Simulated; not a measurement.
Q: Coulomb parameter of the 5d shell of the iridium ion Ir3+ in the model configuration [Xe] 4f14 5d5 6s1, as a second difference U = [E(n + 0.5) + E(n - 0.5) - 2 E(n)] / (0.5)^2 with all orbitals relaxed. "Bare": the charge of the atom changes with n. "Screened": the 6s shell takes up the change at fixed total charge, which measures U(5d,5d) + U(6s,6s) - 2 U(5d,6s). Calculated with a radial shooting solver on a logarithmic mesh with Libxc functionals: scalar-relativistic Kohn-Sham, LDA (Slater exchange, Perdew-Wang correlation), spin-unpolarised, spherical densities, finite nucleus; Fermi nuclear charge, rms radius 5.4032 fm. Estimate both.

A: U(bare) = 13.324 eV, U(screened by 6s) = 1.269 eV, against the Slater integral F0(5d,5d) = 16.230 eV with frozen orbitals.

Time and hardware: 5 timed runs behind this took 0.18 to 0.19 s of wall time each (median 0.19 s), on one thread (processor not recorded).
